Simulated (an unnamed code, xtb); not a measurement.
**Isomers of C3H11NOSi in order of energy**

7 gas-phase structures of C3H11NOSi, from a drawn sample of its isomers (lower ones may exist). Each was relaxed with GFN2-xTB; where two conformers were screened, the lower at r2SCAN-D4/def2-SVP is listed:

A. `CCO[Si@H](C)N`, a singlet
B. `CCO[SiH2]NC`, a singlet
C. `CC(C)O[SiH2]N`, a singlet
D. `CN(C)[Si@H](C)O`, a singlet
E. `CNCC[SiH2]O`, a singlet
F. `CO[SiH2]N(C)C`, a singlet
G. `CC[Si@H](O)NC`, a singlet

Question: Estimate their order in r2SCAN-D4/def2-SVP energy at these geometries, lowest first.

Answer: Calculated order at r2SCAN-D4/def2-SVP: A (0.000), G (0.121), D (0.218), C (0.374), B (0.910), E (1.030), F (1.237) eV.

Energies above the lowest of each column, in eV; the last columns are at PBE0-D3(BJ)/def2-SVP geometries and were run for some of them only (a dash: not run or not comparable):

```json
{"structure": "A", "GFN2-xTB": "0.503", "HF/STO-3G": "0.000", "r2SCAN-D4/def2-SVP": "0.000", "PBE0-D3(BJ)/def2-SVP": "0.000", "CCSD(T)/def2-SVP + ΔMP2/def2-TZVPP": "0.000"}
{"structure": "G", "GFN2-xTB": "0.423", "HF/STO-3G": "0.332", "r2SCAN-D4/def2-SVP": "0.121", "PBE0-D3(BJ)/def2-SVP": "0.075", "CCSD(T)/def2-SVP + ΔMP2/def2-TZVPP": "0.091"}
{"structure": "D", "GFN2-xTB": "0.331", "HF/STO-3G": "0.299", "r2SCAN-D4/def2-SVP": "0.218", "PBE0-D3(BJ)/def2-SVP": "0.180", "CCSD(T)/def2-SVP + ΔMP2/def2-TZVPP": "0.217"}
{"structure": "C", "GFN2-xTB": "0.000", "HF/STO-3G": "0.556", "r2SCAN-D4/def2-SVP": "0.374", "PBE0-D3(BJ)/def2-SVP": "0.271", "CCSD(T)/def2-SVP + ΔMP2/def2-TZVPP": "0.295"}
{"structure": "B", "GFN2-xTB": "0.181", "HF/STO-3G": "0.733", "r2SCAN-D4/def2-SVP": "0.910", "PBE0-D3(BJ)/def2-SVP": "–", "CCSD(T)/def2-SVP + ΔMP2/def2-TZVPP": "–"}
{"structure": "E", "GFN2-xTB": "0.929", "HF/STO-3G": "1.099", "r2SCAN-D4/def2-SVP": "1.030", "PBE0-D3(BJ)/def2-SVP": "–", "CCSD(T)/def2-SVP + ΔMP2/def2-TZVPP": "–"}
{"structure": "F", "GFN2-xTB": "0.218", "HF/STO-3G": "0.901", "r2SCAN-D4/def2-SVP": "1.237", "PBE0-D3(BJ)/def2-SVP": "–", "CCSD(T)/def2-SVP + ΔMP2/def2-TZVPP": "–"}
```

CCSD(T)/def2-SVP + ΔMP2/def2-TZVPP puts A lowest of those it was run on; GFN2-xTB picks C. Some further structures that were screened fall inside this span and aren't listed. Flexible structures stand in one conformer each, not always the lowest. Frequencies (GFN2-xTB) were run for A, C, D, G alone. ΔMP2 is the change of the MP2 energy from the smaller to the larger basis.

Over these structures GFN2-xTB departs from r2SCAN-D4/def2-SVP by 0.446 eV on average once a common shift is removed. The r2SCAN-D4/def2-SVP energy: about 2 s on a shared host (unnamed code).

Hardware used for the timed runs behind this: 4 threads of Arm Neoverse V1. The machines were shared, and the unnamed code was a development build.
